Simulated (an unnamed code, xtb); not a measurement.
One start, two levels: [ZrF3]+ (intended: SMILES [F][Zr+]([F])[F]), bond Zr1-F3 stretched by 1.4 A.

```xyz
4

Zr    -0.6869     0.2256    -0.0186
F     -0.1325     1.0702    -1.5500
F      1.8074     0.2315     2.0443
F     -0.9880    -1.5274    -0.4757
```
Charge +1, spin multiplicity 1.

With GFN2-xTB (xtb 6.7.1) the first stationary point (minimum) lies 4.60 eV below the start; the intended bonds are there; point group C3v.

What does PBE0/def2-TZVP with def2 ECPs, restricted in the unnamed code give from the same start?

The same connectivity: the first stationary point (minimum) lies 5.97 eV below the start; the intended bonds are there; point group C3v.
Distances (Å): Zr1–F2 1.836, Zr1–F3 1.835, Zr1–F4 1.836; angles (°): F2–Zr1–F3 110.0, F2–Zr1–F4 110.0, F3–Zr1–F4 110.0.  Bonds are judged by distance (1.2 times the sum of covalent radii, 1.32 for bridging hydrogen, 1.5 where pieces are held stiffly; atoms across a flat four-ring of two O, N, S or halogen bridges, and doubly bridged s-block atoms, are not joined).
